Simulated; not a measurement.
Cf I, configuration [Rn] 5f10 7s2 (the NIST ground configuration). Calculated with a radial shooting solver on a logarithmic mesh with Libxc functionals: Dirac Kohn-Sham, BLYP, spin-unpolarised, spherical densities, finite nucleus; open shells fill j = l - 1/2 first; Fermi nuclear charge, rms radius 5.84 fm (estimated from 0.836 A^(1/3) + 0.57 fm).

Unscreened Slater integrals over Kohn-Sham orbitals (hartree). Large and small components are both included.

F0(5f7/2,5f7/2): 0.74565
F2(5f7/2,5f7/2): 0.35977
F4(5f7/2,5f7/2): 0.23213
F6(5f7/2,5f7/2): 0.16953
F0(5f7/2,7s1/2): 0.29307
G3(5f7/2,7s1/2): 0.016965
F0(5f7/2,5f5/2): 0.76106
F2(5f7/2,5f5/2): 0.36835
F4(5f7/2,5f5/2): 0.23801
G2(5f7/2,5f5/2): 0.36777
G4(5f7/2,5f5/2): 0.23772
G6(5f7/2,5f5/2): 0.17375
F0(5f7/2,6p3/2): 0.58338
F2(5f7/2,6p3/2): 0.24941
G2(5f7/2,6p3/2): 0.16467
G4(5f7/2,6p3/2): 0.11982
F0(7s1/2,7s1/2): 0.22950
F0(7s1/2,5f5/2): 0.29414
G3(7s1/2,5f5/2): 0.015149
F0(7s1/2,6p3/2): 0.28494
G1(7s1/2,6p3/2): 0.033481
F0(5f5/2,5f5/2): 0.77723
F2(5f5/2,5f5/2): 0.37775
F4(5f5/2,5f5/2): 0.24454
F0(5f5/2,6p3/2): 0.59061
F2(5f5/2,6p3/2): 0.24795
G2(5f5/2,6p3/2): 0.15756
G4(5f5/2,6p3/2): 0.11565
F0(6p3/2,6p3/2): 0.51574
F2(6p3/2,6p3/2): 0.27956

The calculation behind this took 3.2 s of wall time on one thread (processor not recorded).
